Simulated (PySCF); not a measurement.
The numbers below are computed, except where a source is named.
CH9Ge2OSi

The system: CH9Ge2OSi, a small molecule (built as: Si site whose three back bonds go to CH3, GeH3, OGeH3); neutral, doublet. The structure, one conformer, was relaxed in the gas phase by PBE0-D3(BJ)/def2-SVP. No frequency run checks that it is a minimum.

SMILES: C[Si]([GeH3])[O][GeH3]

```
atom   x (Å)   y (Å)   z (Å)
 Si1  -0.136  -0.317  -0.743
  C2  -1.813   0.283  -0.116
 Ge3   0.235  -2.622  -0.245
  O4   1.101   0.543  -0.023
 Ge5   1.459   2.254   0.312
  H6  -1.852   0.251   0.986
  H7  -2.019   1.315  -0.438
  H8  -2.614  -0.361  -0.511
  H9  -0.826  -3.488  -0.958
 H10   0.147  -2.922   1.270
 H11   1.625  -3.066  -0.736
 H12   0.321   2.839   1.171
 H13   1.564   3.006  -1.028
 H14   2.792   2.264   1.071
```

EPR values by unrestricted B3LYP, IGLO-III on C O Si, def2-TZVP-core on Ge, pcH-1 on H (-core: s and p functions uncontracted, three tight s functions added).

Task: Predict g and the largest hyperfine couplings. Where does the spin sit?

Result: g = 2.0006, 2.0019, 2.0044. The spin sits on Si1 (82 %, bonded to 1 C + 1 Ge + 1 O) by Mulliken populations.
```csv
atom,isotope,isotropic (MHz),"dipolar, principal values (MHz)"
Si1,29Si,-527.0,"-139.1, 69.0, 70.1"
H10,1H,72.2,"-1.9, -0.5, 2.4"
Ge3,73Ge,-48.9,"-8.2, 3.4, 4.8"
H6,1H,51.8,"-3.9, 0.1, 3.8"
C2,13C,37.6,"-5.2, -4.2, 9.3"
O4,17O,-17.7,"-28.5, 13.7, 14.8"
```

Task: How do the isotropic couplings move with BHandHLYP?

Result: Si1 -527.0 to -559.5 MHz, H10 72.2 to 70.1 MHz, Ge3 -48.9 to -48.3 MHz, H6 51.8 to 51.6 MHz.

Hyperfine couplings lack scalar relativity, which matters from Cu on.

Time and hardware: of two timed runs behind this (inputs of 14 atoms), the shorter took 7.5 min of wall time and the longer 7.9 min, on one thread of Arm Neoverse V1. The hosts were shared, so the times are rough.
